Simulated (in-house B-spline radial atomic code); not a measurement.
Inner levels of oganesson as electrons are removed. A shift is the extra binding of the orbital against the neutral atom ([Rn] 5f14 6d10 7s2 7p6). The density at the nucleus is averaged over the nuclear charge. Computed with a radial B-spline atomic code at the basis-set limit: Dirac-Hartree-Fock, jj configuration that fills j = l - 1/2 first, finite nuclei.

For ions that NIST doesn't list, the configuration is carried over from the isoelectronic series.

A number in brackets counts the electrons of a j subshell.

| ion | configuration | shift of 3s1/2 (eV) | shift of 2s1/2 (eV) | shift of 1s1/2 (eV) | radius of 3s1/2 (bohr) | radius of 2s1/2 (bohr) | radius of 1s1/2 (bohr) | Σ<r²> (bohr²) | change of density at nucleus (bohr⁻³) |
| --- | --- | --- | --- | --- | --- | --- | --- | --- | --- |
| Og71+ | [Kr] 4d10 4f5/2(1) | 4184.16 | 4277.38 | 4305.59 | 0.096136 | 0.03611 | 0.0088234 | 1.2727 | -179072 |
| Og72+ | [Kr] 4d10 | 4321.19 | 4416.33 | 4442.16 | 0.096099 | 0.036111 | 0.0088234 | 1.2177 | -172099 |
| Og73+ | [Kr] 4d3/2(4) 4d5/2(5) | 4449.85 | 4558.16 | 4585.42 | 0.09605 | 0.036108 | 0.0088234 | 1.1518 | -163322 |
| Og74+ | [Kr] 4d3/2(4) 4d5/2(4) | ? | ? | ? | ? | ? | ? | ? | ? |
| Og75+ | [Kr] 4d3/2(4) 4d5/2(3) | 4709.93 | 4845.3 | 4875.58 | 0.095949 | 0.036102 | 0.0088235 | 1.0232 | -145411 |
| Og76+ | [Kr] 4d3/2(4) 4d5/2(2) | 4841.34 | 4990.61 | 5022.48 | 0.095897 | 0.036099 | 0.0088235 | 0.9603 | -136278 |
| Og77+ | [Kr] 4d3/2(4) 4d5/2(1) | 4973.65 | 5137.09 | 5170.59 | 0.095845 | 0.036096 | 0.0088235 | 0.89838 | -127026 |
| Og78+ | [Kr] 4d3/2(4) | 5106.88 | 5284.73 | 5319.93 | 0.095791 | 0.036093 | 0.0088235 | 0.8374 | -117653 |
| Og79+ | [Kr] 4d3/2(3) | ? | ? | ? | ? | ? | ? | ? | ? |
| Og80+ | [Kr] 4d3/2(2) | 5384.88 | 5598.23 | 5640.43 | 0.095669 | 0.036085 | 0.0088236 | 0.72571 | -95764 |
| Og81+ | [Kr] 4d3/2(1) | ? | ? | ? | ? | ? | ? | ? | ? |
| Og82+ | [Ar] 3d10 4s2 4p6 | 5666.65 | 5916.73 | 5966.29 | 0.095543 | 0.036076 | 0.0088236 | 0.61739 | -73327.6 |
| Og83+ | [Ar] 3d10 4s2 4p1/2(2) 4p3/2(3) | 5800.03 | 6069.63 | 6132.46 | 0.095499 | 0.036071 | 0.0088234 | 0.55875 | -60108.5 |
| Og84+ | [Ar] 3d10 4s2 4p1/2(2) 4p3/2(2) | 5934.13 | 6223.49 | 6299.79 | 0.095454 | 0.036065 | 0.0088232 | 0.5008 | -46753.6 |
| Og85+ | [Ar] 3d10 4s2 4p1/2(2) 4p3/2(1) | 6068.95 | 6378.33 | 6468.3 | 0.095409 | 0.03606 | 0.008823 | 0.44354 | -33262.3 |
| Og86+ | [Ar] 3d10 4s2 4p1/2(2) | 6204.47 | 6534.15 | 6637.97 | 0.095363 | 0.036054 | 0.0088228 | 0.38694 | -19636.5 |

(1) Fill in the row of Og74+.

(2) Fill in the row of Og79+.

(3) Fill in the row of Og81+.

## Answers

(1) shift of 3s1/2 (eV): 4579.44; shift of 2s1/2 (eV): 4701.15; shift of 1s1/2 (eV): 4729.89; radius of 3s1/2 (bohr): 0.096; radius of 2s1/2 (bohr): 0.036105; radius of 1s1/2 (bohr): 0.0088234; Σ<r²> (bohr²): 1.087; change of density at nucleus (bohr⁻³): -154426.

(2) shift of 3s1/2 (eV): 5245.41; shift of 2s1/2 (eV): 5440.86; shift of 1s1/2 (eV): 5479.51; radius of 3s1/2 (bohr): 0.095731; radius of 2s1/2 (bohr): 0.036089; radius of 1s1/2 (bohr): 0.0088236; Σ<r²> (bohr²): 0.78113; change of density at nucleus (bohr⁻³): -106778.

(3) shift of 3s1/2 (eV): 5525.29; shift of 2s1/2 (eV): 5756.86; shift of 1s1/2 (eV): 5802.69; radius of 3s1/2 (bohr): 0.095607; radius of 2s1/2 (bohr): 0.03608; radius of 1s1/2 (bohr): 0.0088236; Σ<r²> (bohr²): 0.67114; change of density at nucleus (bohr⁻³): -84614.1.

Cost: 17 timed runs behind this took 0.28 to 3.4 s of wall time each (median 0.52 s), on one thread (processor not recorded).
